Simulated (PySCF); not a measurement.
Two species compared at the same levels of theory.

First species: C5H6F2O.
Atom-mapped SMILES: `[CH2:1]=[C:2]1[CH2:3][C@@H:4]1[O:5][CH:6]([F:7])[F:8]` (hydrogens: H9, H10 on C1; H11, H12 on C3; H13 on C4; H14 on C6)

Second species: C₄H₉NOSi.
Atom-mapped SMILES: `[CH2:1]=[CH:2][SiH2:3][NH:4][C:5]([CH3:6])=[O:7]` (hydrogens: H8, H9 on C1; H10 on C2; H11, H12 on Si3; H13 on N4; H14, H15, H16 on C6)

Levels: wB97X-D/def2-SVPD for dipole moment, HOMO energy, LUMO energy, HOMO–LUMO gap, static isotropic polarisability and electronic spatial extent ⟨r²⟩ about the centre of nuclear charge; TDDFT wB97X-D/def2-SVPD for lowest singlet excitation; TDA wB97X-D/def2-SVPD for lowest triplet excitation (Tamm–Dancoff); GFN2-xTB for rotational constant A and rotational constant C. Geometries: GFN2-xTB. All species are isolated and taken at one optimised geometry, non-relativistic unless stated; the electronic structure was computed with PySCF and density fitting.

The conformers computed, where there is a choice (atom-mapped SMILES and torsion angles):
- `[CH2:1]=[C:2]1[CH2:3][C@@H:4]1[O:5][CH:6]([F:7])[F:8]`: C3–C4–O5–C6 -142°, C4–O5–C6–F7 84°
- `[CH2:1]=[CH:2][SiH2:3][NH:4][C:5]([CH3:6])=[O:7]`: C1–C2–Si3–N4 24°, C2–Si3–N4–C5 180°, Si3–N4–C5–C6 -179°

Values for the first species:

* Dipole moment: 3.15 D
* HOMO energy: -9.94 eV
* LUMO energy: 1.23 eV
* HOMO–LUMO gap: 11.17 eV
* Lowest singlet excitation: 6.31 eV
* Lowest triplet excitation (Tamm–Dancoff): 4.45 eV
* Static isotropic polarisability: 64.9 au
* Electronic spatial extent ⟨r²⟩ about the centre of nuclear charge: 1010 bohr²
* Rotational constant A: 4.035 GHz
* Rotational constant C: 1.106 GHz

(1) Estimate the same properties for the second species, and the change in each.

Results:

(1) 
```csv
property,first,second,second less first
dipole moment,3.15 D,3.81 D,+0.66 D
HOMO energy,-9.94 eV,-9.53 eV,+0.41 eV
LUMO energy,1.23 eV,1.22 eV,-0.01 eV
HOMO–LUMO gap,11.17 eV,10.75 eV,-0.42 eV
lowest singlet excitation,6.31 eV,5.80 eV,-0.51 eV
lowest triplet excitation (Tamm–Dancoff),4.45 eV,4.44 eV,-0.01 eV
static isotropic polarisability,64.9 au,83.7 au,+18.8 au
electronic spatial extent ⟨r²⟩ about the centre of nuclear charge,1010 bohr²,1202 bohr²,+192 bohr²
rotational constant A,4.035 GHz,4.826 GHz,+0.791 GHz
rotational constant C,1.106 GHz,0.968 GHz,-0.138 GHz
```

On the first: The polarisability is 9.62 Å³ as a volume (1 au = 0.148185 Å³), or 1.05 au for each of the 62 electrons. The vertical singlet–triplet gap S1 − T1 is 1.86 eV (TDDFT singlet less Tamm–Dancoff triplet; S1: HOMO−1→LUMO, weight 0.94; T1: HOMO→LUMO, weight 0.90).

On the second: The principal polarisabilities are 63.6, 87.2 and 100.4 au; their mean is the isotropic value. No computed singlet falls in the visible range (750 to 380 nm, 1.65 to 3.26 eV); S1 lies 2.54 eV above its blue end.

Run times: of two timed runs behind this (TDDFT wB97X-D/def2-SVPD; inputs of 14 to 16 atoms), the shorter took 50 s of wall time and the longer 83 s, on one thread of Arm Neoverse N1 (where recorded). Some hosts were shared, so the times are rough.
